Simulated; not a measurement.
Values are calculated unless marked as measured or tabulated.
Fr II, 86 electrons, occupied as [Rn]. Code: a radial shooting solver on a logarithmic mesh with Libxc functionals. Model: scalar-relativistic Kohn-Sham, PBE, spin-polarised, spherical densities, finite nucleus; Fermi nuclear charge, rms radius 5.6951 fm.

Unscreened Slater integrals over Kohn-Sham orbitals (eV). They are taken over the spin-up orbitals. Empty in this configuration: 7s.

F0(6p,6p): 10.971
F2(6p,6p): 5.9596
F0(6p,6s): 12.122
G1(6p,6s): 7.4715
F0(6p,5d): 13.521
F2(6p,5d): 4.2943
G1(6p,5d): 1.3894
G3(6p,5d): 1.2632
F0(6p,7s): 6.4287
G1(6p,7s): 0.71394
F0(6s,6s): 13.902
F0(6s,5d): 16.455
G2(6s,5d): 3.0273
F0(6s,7s): 6.6029
G0(6s,7s): 0.28130
F0(5d,5d): 23.694
F2(5d,5d): 12.530
F4(5d,5d): 8.4740
F0(5d,7s): 6.8654
G2(5d,7s): 0.25078
F0(7s,7s): 5.2711

Time and hardware: the calculation behind this took 0.42 s (wall time) on one thread of Arm Neoverse N1. The host was shared, so the time is rough.
